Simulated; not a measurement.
These are the eigenvalues of the occupied orbitals of an atom or ion with whole-number occupations (hartree). Method: scalar-relativistic Kohn-Sham, LDA (Slater exchange, Perdew-Wang correlation), spin-unpolarised, spherical densities, finite nucleus; Fermi nuclear charge, rms radius of each element as measured or else 0.836 A^(1/3) + 0.57 fm; computed with a radial shooting solver on a logarithmic mesh with Libxc functionals.

1s: -6238.995
2s: -1242.947
2p: -964.1109
3s: -329.3637
3p: -254.4121
3d: -204.2379
4s: -92.12394
4p: -67.81249
4d: -48.70898
4f: -30.27850
5s: -23.41050
5p: -15.40992
5d: -8.61751
6s: -4.65701
6p: -2.66832
5f: -2.39829
6d: -1.14719

Which element is it, and in what charge state? The configuration may be excited.

Answer. Z = 107, bohrium, charge +3: Bh3+ in [Rn] 5f14 6d4. The list shows which subshells hold electrons but not how many an open one holds; the 1s level, -6239 hartree, gives Z - s = 111.7 by -(Z - s)^2/2, which with screening and relativity narrows Z to a few neighbours, and the depths of the outer levels then fix element, charge and occupations together.

Run time: the run behind this took 2.2 s of wall time on one thread (processor not recorded).
